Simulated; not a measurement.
All-electron atom: Sg III in [Rn] 5f14 6d3 7s1. Method: non-relativistic Kohn-Sham, r2SCAN, spin-polarised, spherical densities, point nucleus; open shells are filled with parallel spins first (spin-orbit coupling, left out, can overturn this in heavy ions); meta-GGA in the generalised Kohn-Sham scheme; relativity is left out, which matters for an element this heavy; computed with a radial shooting solver on a logarithmic mesh with Libxc functionals.

Unscreened Slater integrals over Kohn-Sham orbitals (eV). They are taken over the spin-up orbitals.

\begin{tabular}{lr}
integral & value \\ \hline
F0(7s,7s) & 7.7334 \\
F0(7s,6d) & 9.0094 \\
G2(7s,6d) & 1.9533 \\
F0(7s,6p) & 9.4498 \\
G1(7s,6p) & 0.72237 \\
F0(7s,5f) & 9.9842 \\
G3(7s,5f) & 0.37866 \\
F0(6d,6d) & 12.472 \\
F2(6d,6d) & 6.6700 \\
F4(6d,6d) & 4.4626 \\
F0(6d,6p) & 14.055 \\
F2(6d,6p) & 7.1591 \\
G1(6d,6p) & 8.5472 \\
G3(6d,6p) & 5.3512 \\
F0(6d,5f) & 15.640 \\
F2(6d,5f) & 4.4533 \\
F4(6d,5f) & 2.1773 \\
G1(6d,5f) & 1.5523 \\
G3(6d,5f) & 1.3730 \\
G5(6d,5f) & 1.0983 \\
F0(6p,6p) & 16.635 \\
F2(6p,6p) & 9.1546 \\
F0(6p,5f) & 19.857 \\
F2(6p,5f) & 7.3746 \\
G2(6p,5f) & 3.2072 \\
G4(6p,5f) & 2.5905 \\
F0(5f,5f) & 30.151 \\
F2(5f,5f) & 15.300 \\
F4(5f,5f) & 10.151 \\
F6(5f,5f) & 7.5226 \\
\end{tabular}

Derived for the open shells (J is the average intra-shell exchange parameter used in DFT+U). 6d: Racah B = F2/49 - 5 F4/441 = 0.08553 eV, C = 35 F4/441 = 0.3542 eV, C/B = 4.14, F4/F2 = 0.669, J = (F2 + F4)/14 = 0.7952 eV.

Run time: the run behind this needed 0.35 s of wall time on one thread (processor not recorded).
